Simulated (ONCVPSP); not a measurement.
## Configuration tests for uranium (ONCV)

| Quantity | Value |
| --- | --- |
| Element | uranium (U) |
| Generator | ONCVPSP 4.0.1 |
| Type | optimised norm-conserving Vanderbilt (ONCV) |
| Functional | LDA (Perdew-Wang 92) |
| Relativity | scalar-relativistic |
| Frozen core | [Xe] 4f14 5d10 |
| Valence charge | 14 |
| Reference configuration | 5f3 6s2 6p6 6d1.5 7s1.5 |
| Partial waves | 6s+7s: rc 2.75 bohr, ncon 4, nbas 7, qcut 4.4 1/bohr, 3 projectors, debl 3.5 Ha; 6p: rc 2.70 bohr, ncon 4, nbas 8, qcut 4.5 1/bohr, 1 projector; 6d: rc 4.00 bohr, ncon 4, nbas 9, qcut 4.6 1/bohr, 2 projectors, debl 3.3 Ha; 5f: rc 1.55 bohr, ncon 4, nbas 8, qcut 10.4 1/bohr, local |
| Local potential | the f channel |
| Core correction | Teter function, fcfact 5.25, rcfact 1.7 |

Energies are relative to the spin-unpolarised reference configuration 5f3 6s2 6p6 6d1.5 7s1.5; without spin polarisation the order of configurations can differ from experiment.

```
valence configuration  charge  ΔE all-electron (eV)  error AE − PS (meV)
  5f3 6s2 6p6 6d1 7s1      +1                 5.942                 -4.0
  5f3 6s2 6p5 6d1 7s2      +1                26.780                  -95
```

Q: What are ΔE and the potential's error for 5f3 6s2 6p6 6d1 7s0?

A: ΔE = 18.281 eV all-electron; the error (AE − PS) is -15 meV.

Q: What are ΔE and the potential's error for 5f3 6s2 6p6 6d1 7s2?

A: ΔE = -0.984 eV all-electron; the error (AE − PS) is -2.7 meV.

Levels in the configuration 5f3 6s2 6p5 6d1 7s2:

```tsv
level	all-electron (eV)	pseudo (eV)
5f	-13.000	-13.063
6s	-57.710	-57.768
6p	-32.492	-32.606
6d	-9.866	-9.913
7s	-10.679	-10.666
```

Note: ghosts flagged at negative energy: s at -53.6 eV, p at -74.4 eV; GHOST(+) flagged for d at 89.5 eV. A true bound ghost makes a file unfit for plane-wave use.

Cost: the ONCVPSP run behind this took 8 s of wall time on one thread (processor not recorded).
